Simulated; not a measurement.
Input (PBE0/def2-TZVPD) for the P⁻ anion with its spin held at a quintet, an excited state (the ground state of P⁻ is the 3p⁴ triplet):

Input:
```yaml
crystal:
  periodic: [false, false, false]
  atoms:
    - {symbol: P, position_ang: [0.00000000, 0.00000000, 0.00000000]}
basis:
  gaussian:
    orbitals: def2-TZVPD
hamiltonian:
  xc: {name: PBE0}
total_charge: -1
magnetization: {spin_polarized: true, initial_magnetization: 4}
scf: {lower_state_search: full}
```

Output:

```
Functional definition: PBE0
integrals: 0.00 GiB planned
292 factors; their error is unknown
mean field: 0.09 GiB planned
mean field evaluation 1: about -9279.6036 eV, gradient 1.1e1 eV
mean field evaluation 2: about -9280.3358 eV, gradient 7.8e0 eV
mean field evaluation 4: about -9280.5490 eV, gradient 5.4e-2 eV
mean field evaluation 8: about -9280.5802 eV, gradient 3.6e-4 eV
mean field evaluation 16: about -9280.5392 eV, gradient 1.2e0 eV
mean field evaluation 32: about -9280.5802 eV, gradient 5.5e-2 eV
mean field -9280.58021828 eV, -341.0550324185 hartree, gradient 1.7e-5 eV, S^2 6.000012; 2 other end points of the search recorded, 0 dependent functions left out
reference -9280.58023619 eV, -341.0550330769 hartree; 10, 6 occupied and 33, 37 virtual orbitals, 292 factors
Total energy: -9280.58023619 eV, -341.0550330769 hartree
```
